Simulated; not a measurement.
Xe, configuration [Kr] 4d10 5s2 5p5.5 6s0.5 (fractional occupations, a model configuration).

Calculated with a radial shooting solver on a logarithmic mesh with Libxc functionals: scalar-relativistic Kohn-Sham, LDA (Slater exchange, VWN5 correlation), spin-polarised, spherical densities, finite nucleus; open shells are filled with parallel spins first (spin-orbit coupling, left out, can overturn this in heavy ions); Fermi nuclear charge, rms radius 4.7859 fm.

Energy parts (eV):
total: -202479.162
kinetic: 212858.514
electron-nucleus: -490087.854
Hartree: 79662.017
exchange-correlation: -4911.839

Orbitals (lengths in bohr, moments of r in powers of bohr):
orbital,occ.,eigenvalue (eV),<r>,<1/r>,<r^2>
1s up,1,-34335.40,0.02668,58.05,0.0009654
1s down,1,-34335.38,0.02668,58.05,0.0009654
2s up,1,-5346.945,0.1147,13.32,0.01552
2s down,1,-5346.932,0.1147,13.32,0.01552
2p up,3,-4800.977,0.1003,12.72,0.01229
2p down,3,-4800.959,0.1003,12.72,0.01229
3s up,1,-1095.238,0.3069,4.784,0.1076
3s down,1,-1095.218,0.3069,4.784,0.1076
3p up,3,-918.8470,0.3047,4.548,0.1077
3p down,3,-918.8254,0.3047,4.548,0.1077
3d up,5,-656.4252,0.2811,4.310,0.09341
3d down,5,-656.4048,0.2811,4.310,0.09341
4s up,1,-199.5232,0.7170,1.954,0.5808
4s down,1,-199.4803,0.7169,1.955,0.5807
4p up,3,-143.5743,0.7653,1.793,0.6673
4p down,3,-143.5269,0.7652,1.793,0.6671
4d up,5,-62.0013,0.8777,1.513,0.9001
4d down,5,-61.9313,0.8771,1.514,0.8987
5s up,1,-22.3353,1.839,0.7136,3.826
5s down,1,-22.0389,1.838,0.7143,3.822
5p up,3,-10.4988,2.257,0.5763,5.857
5p down,2.5,-10.1896,2.256,0.5765,5.855
6s up,0.5,-1.6549,6.220,0.2010,44.32
6s down,0,-1.3873,6.446,0.1950,47.96

The highest occupied level is 6s up at -1.655 eV. The density falls to 0.001 e/bohr^3 at r = 4.50 bohr. Summed over all electrons, <r^2> = 78.08 bohr^2, which gives a Langevin (diamagnetic) susceptibility term of -61.8 x 10^-6 cm^3/mol. The spin density at the nucleus is 2.669 e/bohr^3 (1s -0.060, 2s 0.017, 3s -0.002, 4s -0.013, 5s -0.283, 6s 3.010).

Run time: the calculation behind this took 0.27 s of wall time on one thread of Arm Neoverse N1. The host was shared with other jobs, which can slow a run.
